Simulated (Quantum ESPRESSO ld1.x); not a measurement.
The radon ion Rn12+, 74 electrons, occupied as [Xe] 4f14 5d6. Method: scalar-relativistic Kohn-Sham, revPBE, spin-unpolarised, spherical densities, point nucleus; computed with ld1.x of Quantum ESPRESSO 7.5.

Radial electron density D(r) = 4 pi r^2 rho(r):

```
   r/bohr * D(r) (the largest magnitude, 165, reaches the edge; | marks zero)
0.0006686 |  *
 0.000766 |   *
0.0008776 |   *
 0.001005 |    *
 0.001152 |     *
  0.00132 |       *
 0.001512 |        *
 0.001732 |          *
 0.001985 |            *
 0.002274 |              *
 0.002605 |                 *
 0.002984 |                   *
 0.003419 |                      *
 0.003917 |                         *
 0.004488 |                            *
 0.005142 |                               *
 0.005891 |                                  *
 0.006749 |                                     *
 0.007732 |                                      *
 0.008859 |                                       *
  0.01015 |                                       *
  0.01163 |                                       *
  0.01332 |                                      *
  0.01526 |                                    *
  0.01749 |                                   *
  0.02003 |                                   *
  0.02295 |                                    *
   0.0263 |                                       *
  0.03013 |                                           *
  0.03452 |                                                *
  0.03954 |                                                    *
   0.0453 |                                                      *
   0.0519 |                                                     *
  0.05947 |                                                  *
  0.06813 |                                             *
  0.07805 |                                          *
  0.08943 |                                           *
   0.1025 |                                              *
   0.1174 |                                                  *
   0.1345 |                                                   *
   0.1541 |                                               *
   0.1765 |                                       *
   0.2022 |                                *
   0.2317 |                             *
   0.2654 |                               *
   0.3041 |                                  *
   0.3484 |                                  *
   0.3992 |                              *
   0.4573 |                      *
    0.524 |               *
   0.6003 |           *
   0.6877 |         *
   0.7879 |        *
   0.9027 |      *
    1.034 |    *
    1.185 |  *
    1.358 | *
    1.555 |*
    1.782 *
    2.041 *
    2.339 *
     2.68 *
     3.07 *
```

D(r) has 4 maxima, at r = 0.00975, 0.0464, 0.129, 0.327 bohr, and minima at 0.0192, 0.0826, 0.234 bohr, inside which lie 1.87, 10.93, 30.19 electrons.

Time and hardware: the calculation behind this took 0.85 s (wall time) on one thread (processor not recorded).
